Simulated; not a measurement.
Species: U II. Configuration: [Rn] 5f(up 1.5, down 1.5) 7s2 (fractional occupations, a model configuration). All-electron calculation, non-relativistic Kohn-Sham, PBE, spin-polarised, spherical densities, point nucleus; relativity is left out, which matters for an element this heavy. Program: a radial shooting solver on a logarithmic mesh with Libxc functionals.

X-ray form factor f0, the Fourier transform of the density (f0(0) = 91):

| sin(theta)/lambda (1/angstrom) | f0 (electrons) |
|---|---|
| 0.05 | 89.391 |
| 0.1 | 85.605 |
| 0.15 | 81.176 |
| 0.2 | 76.698 |
| 0.25 | 72.312 |
| 0.3 | 68.154 |
| 0.4 | 60.864 |
| 0.5 | 54.794 |
| 0.6 | 49.551 |
| 0.8 | 41.007 |
| 1 | 34.637 |
| 1.25 | 28.470 |
| 1.5 | 23.433 |
| 2 | 16.649 |

Timing: the calculation behind this needed 0.29 s (wall time) on one thread (processor not recorded).
